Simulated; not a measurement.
Rn2+, configuration [Hg] 6p4 (the NIST ground configuration).

Calculated with a radial shooting solver on a logarithmic mesh with Libxc functionals: scalar-relativistic Kohn-Sham, B86b exchange with PBE correlation, spin-polarised, spherical densities, finite nucleus; open shells are filled with parallel spins first (spin-orbit coupling, left out, can overturn this in heavy ions); Fermi nuclear charge, rms radius 5.6915 fm.

Energy parts (hartree):
part                       energy
total                 -23547.7820
kinetic                26982.7875
electron-nucleus      -59000.0532
Hartree                 8889.8572
exchange-correlation    -420.3735

Orbitals (lengths in bohr, moments of r in powers of bohr; <r^-3> diverges for s and p1/2; r(max) is where P^2 peaks):
orbital,occ.,eigenvalue (hartree),<r^-3>,<r^4>,r(max)
1s up,1,-3622.733,-,2.784e-07,0.009127
1s down,1,-3622.731,-,2.784e-07,0.009127
2s up,1,-660.3587,-,0.00003935,0.05342
2s down,1,-660.3579,-,0.00003935,0.05342
2p up,3,-560.3084,35850,0.00003375,0.04490
2p down,3,-560.3071,35850,0.00003375,0.04490
3s up,1,-162.5178,-,0.001399,0.1508
3s down,1,-162.5167,-,0.001399,0.1508
3p up,3,-134.2106,8470,0.001598,0.1519
3p down,3,-134.2093,8470,0.001598,0.1519
3d up,5,-107.0241,995.2,0.001228,0.1239
3d down,5,-107.0229,995.2,0.001228,0.1239
4s up,1,-39.30464,-,0.02955,0.3375
4s down,1,-39.30278,-,0.02955,0.3375
4p up,3,-30.03184,2141,0.04009,0.3576
4p down,3,-30.02988,2141,0.04009,0.3576
4d up,5,-19.82392,225.4,0.05224,0.3621
4d down,5,-19.82173,225.4,0.05223,0.3621
4f up,7,-8.69937,47.99,0.07187,0.3208
4f down,7,-8.69694,47.99,0.07183,0.3208
5s up,1,-8.13653,-,0.6202,0.7198
5s down,1,-8.13123,-,0.6198,0.7199
5p up,3,-5.42958,445.7,1.056,0.8006
5p down,3,-5.42439,445.8,1.051,0.8007
5d up,5,-2.43202,34.52,2.768,0.9345
5d down,5,-2.42151,34.77,2.697,0.9340
6s up,1,-1.51006,-,19.46,1.635
6s down,1,-1.46153,-,19.23,1.622
6p up,3,-0.94192,59.11,46.88,1.985
6p down,1,-0.88678,59.30,48.86,1.976

The highest occupied level is 6p down at -24.131 eV. The spin density at the nucleus is -15.26 e/bohr^3 (1s -1.27, 2s 0.43, 3s 0.47, 4s 0.26, 5s 1.04, 6s -16.19). Spin moment in Bohr magnetons: 2.

Time and hardware: the calculation behind this took 3.1 s of wall time on one thread (processor not recorded).
